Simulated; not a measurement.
Question: The uranium ion U74+, configuration [Ar]. Calculated with a radial shooting solver on a logarithmic mesh with Libxc functionals: scalar-relativistic Kohn-Sham, r2SCAN, spin-polarised, spherical densities, finite nucleus; meta-GGA in the generalised Kohn-Sham scheme; Fermi nuclear charge, rms radius 5.8571 fm. Some entries of the table are withheld. Estimate them.

orbital  occ.  eigenvalue (Ry)  r(max) (bohr)
1s          2              (1)       0.008128
2s          2              (2)        0.04813
2p          6              (3)        0.04106
3s          2              (4)         0.1320
3p          6              (5)            (6)

Answer: 
(1) 1s eigenvalue (Ry): -9001.028
(2) 2s eigenvalue (Ry): -2056.057
(3) 2p eigenvalue (Ry): -1788.011
(4) 3s eigenvalue (Ry): -807.1307
(5) 3p eigenvalue (Ry): -729.8723
(6) 3p r(max) (bohr): 0.1331

The run behind this took 0.1 s of wall time on one thread (processor not recorded).
